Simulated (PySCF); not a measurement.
CH$_{2}$F, charge +1, singlet, geometry from GFN2-xTB (a state made from the parent by changing its charge). Base run: DF-TPSS/aug-cc-pVDZ (PySCF).

Input for PySCF:
```python
from pyscf import gto, scf, dft

mol = gto.Mole()
mol.atom = '''
    C    -0.58595132    0.05091825   -0.00330307
    F     0.63592722   -0.05526108    0.00358479
    H    -1.18862385   -0.87973611   -0.00226358
    H    -1.01901322    1.07157633   -0.01018111
'''
mol.basis = 'aug-cc-pvdz'
mol.charge = 1
mol.verbose = 4
mol.build()

mf = dft.RKS(mol)
mf.xc = 'tpss'
mf = mf.density_fit(auxbasis='def2-universal-jkfit')
mf.kernel()
```

Each row names what was changed in the base input (with any setting that the change needs).

| change | basis functions | E (Eh) | HOMO (eV) | HOMO-LUMO gap (eV) |
|---|---|---|---|---|
| base | 64 | -138.77412 | -18.15 | 5.21 |
| basis = STO-3G | 12 | -136.90207 | -16.95 | 4.65 |
| basis = LANL2DZ | 22 | -138.74000 | -18.29 | 4.99 |
| basis = pcseg-0 | 22 | -138.34220 | -18.36 | 5.15 |
| basis = def2-SVP | 38 | -138.65199 | -18.18 | 5.21 |
| basis = pc-1 | 38 | -138.73042 | -18.22 | 5.29 |
| basis = aug-pcseg-1 | 64 | -138.73507 | -18.19 | 5.27 |
| basis = def2-TZVP | 74 | -138.81800 | -18.16 | 5.27 |
| basis = pcseg-2 | 88 | -138.81548 | -18.19 | 5.26 |
| basis = cc-pVTZ | 88 | -138.81200 | -18.15 | 5.26 |
| basis = pc-2 | 88 | -138.81901 | -18.19 | 5.26 |
| basis = aug-cc-pVTZ | 138 | -138.81313 | -18.17 | 5.26 |
| basis = cc-pVQZ | 170 | -138.82352 | -18.17 | 5.27 |

Totals compare only among sets that treat the same electrons; sets with core potentials leave the core out.
